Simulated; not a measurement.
All values below come from frozen-core CCSD(T)/def2-TZVPD // CAM-B3LYP-D3(BJ)/def2-TZVPD. The geometry is that of the parent before the electron was removed.

Input:
```yaml
crystal:
  periodic: [false, false, false]
  atoms:
    - { symbol: O, position_ang: [-0.95713, 1.475092, -0.089552] }
    - { symbol: Si, position_ang: [-0.325636, 0.072727, -0.010451] }
    - { symbol: I, position_ang: [2.304752, 0.063265, 0.047011] }
    - { symbol: H, position_ang: [-0.53685, -0.749904, 1.219363] }
    - { symbol: H, position_ang: [-0.485136, -0.861181, -1.166371] }
basis:
  gaussian: { orbitals: def2-TZVPD }
correlation:
  method: ccsd_t
magnetization:
  spin_polarized: true
  initial_magnetization: 1
```

Output:

```
WARN dft: RAYON_NUM_THREADS=2 ignored (pool sized by the plan → 2); use --threads N
Functional definition: HF
1190 factors; integrals over basis functions are off by at most 9.5e-4 eV
mean field evaluation 1: about -17997.7281 eV, gradient 3.6e1 eV
mean field evaluation 2: about -17997.7355 eV, gradient 3.6e1 eV
mean field evaluation 4: about -18003.0616 eV, gradient 6.0e0 eV
mean field evaluation 8: about -18003.5485 eV, gradient 1.7e0 eV
mean field evaluation 16: about -18003.7032 eV, gradient 4.1e-6 eV
mean field evaluation 32: about -18003.7032 eV, gradient 1.2e-2 eV
mean field evaluation 64: about -18002.3676 eV, gradient 1.4e1 eV
mean field evaluation 96: about -17999.8384 eV, gradient 2.0e1 eV
mean field evaluation 128: about -18004.9698 eV, gradient 3.1e-1 eV
mean field evaluation 160: about -18004.9242 eV, gradient 1.3e-1 eV
mean field evaluation 192: about -18003.7028 eV, gradient 7.1e-2 eV
mean field evaluation 224: about -18001.4910 eV, gradient 1.7e1 eV
mean field evaluation 256: about -18004.3368 eV, gradient 2.0e0 eV
mean field evaluation 288: about -18004.7188 eV, gradient 1.4e0 eV
mean field evaluation 320: about -18003.6478 eV, gradient 7.1e0 eV
mean field evaluation 352: about -18000.2576 eV, gradient 1.6e1 eV
mean field evaluation 384: about -17999.7588 eV, gradient 2.0e0 eV
mean field evaluation 416: about -17997.1636 eV, gradient 3.8e0 eV
mean field evaluation 448: about -18003.6885 eV, gradient 3.6e-1 eV
mean field evaluation 480: about -18003.6269 eV, gradient 1.4e0 eV
mean field evaluation 512: about -18000.0327 eV, gradient 4.7e0 eV
mean field evaluation 544: about -18003.7025 eV, gradient 1.3e-1 eV
mean field evaluation 576: about -17998.1247 eV, gradient 1.7e1 eV
mean field evaluation 608: about -18002.5666 eV, gradient 1.2e1 eV
mean field evaluation 640: about -18003.7042 eV, gradient 2.9e-2 eV
mean field evaluation 672: about -17998.4343 eV, gradient 1.3e1 eV
mean field -18004.97396239 eV, -661.6705889080 hartree, gradient 2.8e-6 eV, S^2 0.758884; 13 other end points of the search recorded, 0 dependent functions left out
determinant -18004.97396239 eV, -661.6705889080 hartree, with singles and doubles -18026.66692134 eV, -662.4677904456 hartree
determinant -18004.92456076 eV, -661.6687734318 hartree, with singles and doubles -18026.68558062 eV, -662.4684761613 hartree
determinant -18003.70451223 eV, -661.6239374754 hartree, with singles and doubles -18026.29774468 eV, -662.4542234536 hartree
determinant -18003.70322302 eV, -661.6238900975 hartree, with singles and doubles -18026.28073352 eV, -662.4535983048 hartree
determinant -18003.70109053 eV, -661.6238117301 hartree, with singles and doubles -18026.34710333 eV, -662.4560373505 hartree
determinant -18003.21478506 eV, -661.6059403336 hartree, with singles and doubles -18026.30226272 eV, -662.4543894886 hartree
determinant -18004.97396239 eV, -661.6705889080 hartree, with singles and doubles -18026.61316895 eV, -662.4658150815 hartree
determinant -18004.92456076 eV, -661.6687734318 hartree, with singles and doubles -18026.63339454 eV, -662.4665583584 hartree
determinant -18003.70451223 eV, -661.6239374754 hartree, with singles and doubles -18026.23021574 eV, -662.4517418107 hartree
determinant -18003.70322302 eV, -661.6238900975 hartree, with singles and doubles -18026.21551163 eV, -662.4512014448 hartree
determinant -18003.70109053 eV, -661.6238117301 hartree, with singles and doubles -18026.27722996 eV, -662.4534695516 hartree
determinant -18003.21478506 eV, -661.6059403336 hartree, with singles and doubles -18026.22640072 eV, -662.4516016112 hartree
determinant -18004.97396239 eV, -661.6705889080 hartree, with singles and doubles -18026.63011590 eV, -662.4664378706 hartree
determinant -18004.92456076 eV, -661.6687734318 hartree, with singles and doubles -18026.66809767 eV, -662.4678336749 hartree
determinant -18003.70451223 eV, -661.6239374754 hartree, with singles and doubles -18026.41857448 eV, -662.4586638667 hartree
determinant -18003.70322302 eV, -661.6238900975 hartree, with singles and doubles -18026.24009267 eV, -662.4521047812 hartree
determinant -18003.70109053 eV, -661.6238117301 hartree, with singles and doubles -18026.48170837 eV, -662.4609839943 hartree
determinant -18003.21478506 eV, -661.6059403336 hartree, with singles and doubles -18026.47403605 eV, -662.4607020417 hartree
10 core orbitals not correlated
reference -18004.92456076 eV, -661.6687734318 hartree; 15, 14 occupied and 135, 136 virtual orbitals, 1190 factors
second order -21.61895793 eV of doubles, -0.00000000 eV of singles
cycle   1  -21.74353650 eV  change    4.1e-7 eV  update   6.1e-6
perturbative correction -0.62755601 eV, -0.0230622580 hartree
Total energy: -18027.29565327 eV, -662.4908959178 hartree
```

Cost: around 40 core-minutes (rough).
